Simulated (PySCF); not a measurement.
```xyz
19

C     -1.5114     1.5725     1.2337
C     -1.6142     0.5319     0.3890
C     -2.8621    -0.1152    -0.0287
C     -2.5417    -1.1876    -0.7935
C     -1.0902    -1.2658    -0.9255
C     -0.5102    -0.2420    -0.2328
C      0.9129     0.0120    -0.1113
C      1.9339    -0.9151    -0.0561
C      3.2247    -0.3289     0.0071
C      3.1825     1.0411     0.0015
S      1.5707     1.6219    -0.0951
H     -2.4071     2.0467     1.6441
H     -0.5415     1.9699     1.5425
H     -3.8562     0.2247     0.2595
H     -3.2420    -1.8855    -1.2542
H     -0.5543    -2.0115    -1.5139
H      1.7427    -1.9885    -0.0357
H      4.1527    -0.8990     0.0661
H      4.0149     1.7417     0.0513
```

Charge 0, multiplicity 1.

**Question.** Give the Mulliken and meta-Löwdin atomic charges from ωB97X-D3(BJ)/def2-TZVP // PBE0-D3(BJ)/def2-SVP in PySCF.

**Answer.** 
```csv
atom,Mulliken (e),meta-Löwdin (e)
C1,-0.20,-0.20
C2,0.05,0.02
C3,-0.23,-0.15
C4,-0.10,-0.12
C5,-0.18,-0.13
C6,0.10,-0.02
C7,0.02,-0.12
C8,-0.24,-0.15
C9,-0.14,-0.14
C10,-0.21,-0.27
S11,0.06,0.28
H12,0.14,0.13
H13,0.14,0.13
H14,0.13,0.12
H15,0.13,0.12
H16,0.13,0.12
H17,0.13,0.12
H18,0.13,0.12
H19,0.15,0.14
```
